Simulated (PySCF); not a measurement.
## Nuclear quadrupole coupling in `C#C/C(=C\C#N)C(=C)C[SiH3]`

C8H9NSi.
Cartesian coordinates in Å at the GFN2-xTB level; atoms count from 1:
```xyz
19
C8H9NSi angstrom
C      1.5629    1.9661    0.9250
C      1.2313    0.8454    0.6478
C      0.8695   -0.4871    0.3358
C      1.8158   -1.4517    0.4323
C      3.1364   -1.1672    0.8010
N      4.2238   -0.9532    1.1038
C     -0.5250   -0.7506   -0.0328
C     -0.8721   -1.8289   -0.7376
C     -1.5350    0.2694    0.3791
Si    -1.8367    1.5523   -1.0093
H      1.8536    2.9450    1.1651
H      1.5902   -2.4913    0.2424
H     -1.9018   -2.0102   -0.9940
H     -0.1601   -2.5506   -1.0982
H     -1.2115    0.7781    1.2870
H     -2.4805   -0.2285    0.5973
H     -2.8070    2.5266   -0.5094
H     -0.5842    2.2077   -1.3765
H     -2.3793    0.8380   -2.1663
```

Field gradients from the PBE0/pcSseg-1 density (PySCF, non-relativistic), principal values in atomic units, ordered |Vxx| ≤ |Vyy| ≤ |Vzz|:

```tsv
atom	Vxx	Vyy	Vzz
N6	0.4688	0.4993	-0.9681
```

Question: Find the asymmetry η = (Vxx − Vyy)/Vzz and the couplings χ = eQV/h (234.96 MHz × Q in barn × V in au), with Q(14N) = 0.02044 b.

Answer: 
```csv
atom,environment,nucleus,η,χzz (MHz),χxx (MHz),χyy (MHz)
N6,nitrile nitrogen,14N,0.03,-4.649,2.251,2.398
```

The gradient is axial or nearly so (η below 0.05) at N6. 

Question: What is Vzz at N6 in SI units (1 au = 9.71736 × 10²¹ V/m²)?

Answer: -0.9681 au = -9.407 × 10²¹ V/m².

Question: What couplings would deuterons (Q(2H) = 0.00286 b) have in place of the hydrogens, at this geometry?

Answer: 
| atom | bonded to | bond length (Å) | Vzz (au) | η | χzz (kHz) |
| --- | --- | --- | --- | --- | --- |
| H11 | C1 | 1.049 | 0.3937 | 0.00 | 265 |
| H12 | C4 | 1.081 | 0.3229 | 0.09 | 217 |
| H13 | C8 | 1.077 | 0.3358 | 0.06 | 226 |
| H14 | C8 | 1.076 | 0.3374 | 0.06 | 227 |
| H15 | C9 | 1.090 | 0.3079 | 0.06 | 207 |
| H16 | C9 | 1.091 | 0.3114 | 0.04 | 209 |
| H17 | Si10 | 1.463 | 0.1629 | 0.01 | 109 |
| H18 | Si10 | 1.461 | 0.1640 | 0.01 | 110 |
| H19 | Si10 | 1.464 | 0.1623 | 0.02 | 109 |

Geometry: GFN2-xTB, one conformer, isolated molecule. GFN2-xTB bond lengths can be off by several hundredths of an ångström, more for odd bonds, and the gradients follow them. These gradients aren't converged with respect to the basis.

The PBE0/pcSseg-1 NMR shielding run behind this (19 atoms in its input) took 1.9 min (wall time) on one thread of Arm Neoverse N1, with a peak memory of 1 GiB. The host was shared with other jobs.
